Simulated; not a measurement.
Reactions of `BNBN[SiH3]`.

Program: an electronic-structure code. Geometries: PBE0-D4/def2-TZVP. ΔE: electronic, gas phase. CBS: MP2 limit from def2 TZ/QZ plus the TZ coupled-cluster correction, frozen cores. Double bonds are as drawn, so ΔE can hold a change between cis and trans. Functionals use def2-TZVPP. B3LYP here is the variant with VWN-RPA as its local correlation; programs differ in this. One conformer a species, not always the lowest.

```json
{"reaction": "`BNBN[SiH3]` + `CO[SiH2]OC` → `CO[SiH2]O[SiH3]` + `BNBNC`", "B3LYP-D4 (kJ/mol)": "-78", "PBE0-D4 (kJ/mol)": "-76", "CCSD(T)/CBS(def2) (kJ/mol)": "-80"}
{"reaction": "`BNBN[SiH3]` + `C[SiH](O)O[SiH3]` → `O[SiH]([SiH3])O[SiH3]` + `BNBNC`", "B3LYP-D4 (kJ/mol)": "137", "PBE0-D4 (kJ/mol)": "129", "CCSD(T)/CBS(def2) (kJ/mol)": "145"}
{"reaction": "`BNBN[SiH3]` + `C=C=CO` → `OBN[SiH3]` + `BNC=C=C`", "B3LYP-D4 (kJ/mol)": "-79", "PBE0-D4 (kJ/mol)": "-78", "CCSD(T)/CBS(def2) (kJ/mol)": "-80"}
{"reaction": "`BNBN[SiH3]` + `B/C(C)=C/Cl` → `B/C([SiH3])=C\\Cl` + `BNBNC`", "B3LYP-D4 (kJ/mol)": "95", "PBE0-D4 (kJ/mol)": "94", "CCSD(T)/CBS(def2) (kJ/mol)": "99"}
{"reaction": "`BNBN[SiH3]` + `CNBO` → `BNBNC` + `OBN[SiH3]`", "B3LYP-D4 (kJ/mol)": "-1", "PBE0-D4 (kJ/mol)": "1", "CCSD(T)/CBS(def2) (kJ/mol)": "-2"}
```

Largest T1 diagnostic: 0.014, for `BNC=C=C`.

Wall times of runs on species here: PBE0-D4/def2-TZVP vibrational analysis (8 runs), 44 s to 3.4 min each. They ran on 2 to 4 threads of various AMD EPYC, Arm Neoverse and Intel Xeon processors (where recorded), plus one NVIDIA H100 GPU for one of the runs. Some shared hosts and GPUs; development build.
